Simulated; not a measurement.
`C[CH](F)[AlH2]` + `CBN` → `CB[NH][AlH2]` + `CCF`  (ligand exchange at the Al–C bond)

Gas-phase electronic energies from the program, PBE0-D4/def2-TZVP geometries. CCSD(T)/CBS adds triple-zeta CCSD(T) − MP2 to the extrapolated MP2 energy (def2 sets, frozen cores). Functionals use def2-TZVPP. HSE06 is defined as in plane-wave codes. One conformer a species, not always the lowest. Close contacts that the SMILES don't draw, and that count in the energies: H···Al 1.95 Å in `CB[NH][AlH2]`.

```tsv
level	ΔE (kJ/mol)	difference from CCSD(T)/CBS
LDA (SPW92)	-114.6	-0.4
revPBE-D4	-105.1	9.1
HSE06-D4	-111.5	2.7
ωB97M-V	-109.4	4.8
PBE0	-110.9	3.3
BHLYP	-108.9	5.3
RPA@PBE/def2-TZVPP	-111.7	2.5
SCS-MP2/def2-TZVPP	-116.3	-2.1
CCSD(T)/def2-TZVPP	-115.4	-1.2
MP2/CBS(def2)	-117.6	-3.4
CCSD(T)/CBS	-114.2	0
```

**Question.** What do rigid-rotor, harmonic-oscillator terms from PBE0-D4/def2-TZVP frequencies (298.15 K, 1 bar) make of the CCSD(T)/CBS value? (Estimate.)

**Answer.** Computed: ΔZPE = +4.1 kJ/mol, ΔH = -112.1 kJ/mol, ΔS = -19 J/(mol·K), ΔG = -106.6 kJ/mol.

Largest T1 diagnostic among the species: 0.012.

Leaving LDA and LC-ωPBE aside and taking each functional with its dispersion term where it has one, the values, not all of them listed here, spread over 18.2 kJ/mol, from r2SCAN0-D4 to BLYP-D4. LDA lies −8.5 kJ/mol from PBE without D4. From BLYP to BHLYP (50 % exact exchange), in def2-TZVPP and without D4, ΔE moves by −9.8 kJ/mol. At CCSD(T), def2-SVP lies −6.4 kJ/mol from the extrapolated value and def2-TZVPP −1.2 kJ/mol.

CCSD(T)/CBS has its own doubt, a few kJ/mol and more with outer-core shells, so smaller differences from it don't rank the levels.

Wall-clock times of runs on species here (8 to 11 atoms): HSE06-D4/def2-TZVPP single point (2 runs), 1.7 to 2.2 s each; PBE-D4/def2-TZVPP single point (4 runs), 1.6 to 3.3 s each; B97M-V/def2-TZVPP single point (4 runs), 5.5 to 13 s each; PBE0-D4/def2-TZVP vibrational analysis (4 runs), 30 s to 2.8 min each. They ran on 2 threads of Arm Neoverse V1 or Arm Neoverse V2 (where recorded). Some hosts were shared, and the program was a development build.
